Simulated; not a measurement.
`C[SiH](F)[SiH2]N` + H–F → `C[SiH](F)[SiH2]F` + NH₃  (ligand exchange at the Si–N bond)

Isolated molecules relaxed with PBE0-D4/def2-TZVP; ΔE leaves out vibrations. CBS: MP2 limit from def2 TZ/QZ plus the TZ coupled-cluster correction, frozen cores. This one scheme is used for every species. DFT in def2-TZVPP. Each species was taken in one conformer, which may not be the lowest.

```json
{"level": "BLYP-D4", "ΔE (eV)": "-0.89"}
{"level": "BHLYP-D4", "ΔE (eV)": "-0.90"}
{"level": "revPBE", "ΔE (eV)": "-0.89"}
{"level": "CCSD/def2-SVP", "ΔE (eV)": "-0.84"}
```

(1) What does CCSD(T)/CBS give? (Best estimate.)

Largest T1 diagnostic among the species: 0.012.

## Answers

(1) The program gave: -0.84 eV. The listed levels differ from it by -0.05, -0.06, -0.05, 0.00 eV.

In def2-TZVPP, CCSD(T) changes the Hartree–Fock value by +0.17 eV (the triples alone add +0.02 eV) and MP2 changes it by +0.20 eV. Leaving LDA and LC-ωPBE aside and taking each functional with its dispersion term where it has one, the values, not all of them listed here, spread over 0.17 eV, from B97M-V to revPBE-D4. LDA lies +0.09 eV from PBE without D4.

CCSD(T)/CBS has its own doubt, a few kJ/mol and more with outer-core shells, so smaller differences from it don't rank the levels.

Wall-clock times of runs on species here (2 to 13 atoms): BLYP-D4/def2-TZVPP single point (4 runs), 0.15 to 2.6 s each; CCSD(T)/def2-TZVPP single point (4 runs), 0.25 s to 4.4 min each. They ran on 2 to 4 threads of AMD EPYC 7R13 or Arm Neoverse V1 (where recorded). Some hosts were shared, and the program was a development build.
